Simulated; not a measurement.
The actinium ion Ac3+, 86 electrons, occupied as [Rn].

Calculated with a radial shooting solver on a logarithmic mesh with Libxc functionals: Dirac Kohn-Sham, PW91, spin-unpolarised, spherical densities, finite nucleus; Fermi nuclear charge, rms radius 5.6697 fm.

Energy parts (hartree):
part                       energy
total                 -25774.3647
kinetic                31003.1741
electron-nucleus      -65942.6968
Hartree                 9617.1262
exchange-correlation    -451.9682

Orbitals (lengths in bohr, moments of r in powers of bohr; r(90%) holds 90 % of the orbital's charge):
| orbital | occ. | eigenvalue (hartree) | r(90%) |
|---|---|---|---|
| 1s1/2 | 2 | -3924.339 | 0.0265 |
| 2s1/2 | 2 | -724.4281 | 0.0938 |
| 2p1/2 | 2 | -698.4130 | 0.0815 |
| 2p3/2 | 4 | -578.9692 | 0.0945 |
| 3s1/2 | 2 | -181.2209 | 0.228 |
| 3p1/2 | 2 | -169.2723 | 0.220 |
| 3p3/2 | 4 | -142.0003 | 0.244 |
| 3d3/2 | 4 | -122.6200 | 0.219 |
| 3d5/2 | 6 | -116.9925 | 0.226 |
| 4s1/2 | 2 | -45.61908 | 0.484 |
| 4p1/2 | 2 | -40.26739 | 0.488 |
| 4p3/2 | 4 | -33.28068 | 0.538 |
| 4d3/2 | 4 | -24.62888 | 0.550 |
| 4d5/2 | 6 | -23.33340 | 0.566 |
| 4f5/2 | 6 | -11.99611 | 0.587 |
| 4f7/2 | 8 | -11.66983 | 0.595 |
| 5s1/2 | 2 | -10.40934 | 1.01 |
| 5p1/2 | 2 | -8.39082 | 1.07 |
| 5p3/2 | 4 | -6.82195 | 1.18 |
| 5d3/2 | 4 | -3.86907 | 1.38 |
| 5d5/2 | 6 | -3.64174 | 1.42 |
| 6s1/2 | 2 | -2.27502 | 2.26 |
| 6p1/2 | 2 | -1.70702 | 2.54 |
| 6p3/2 | 4 | -1.44782 | 2.84 |

The highest occupied level is 6p3/2 at -39.397 eV. The electron density at the nucleus is 4.846e+06 e/bohr^3. For comparison, the ionisation energy in NIST's Atomic Spectra Database is 45 eV (semi-empirical). In exact Kohn-Sham theory the highest level is minus the ionisation energy, but local and semilocal functionals leave it too shallow, through self-interaction and a potential that decays too fast; potentials with the right tail come closer. The density falls to 0.001 e/bohr^3 at r = 3.70 bohr.

Cost: the calculation behind this took 0.21 s of wall time on one thread (processor not recorded).
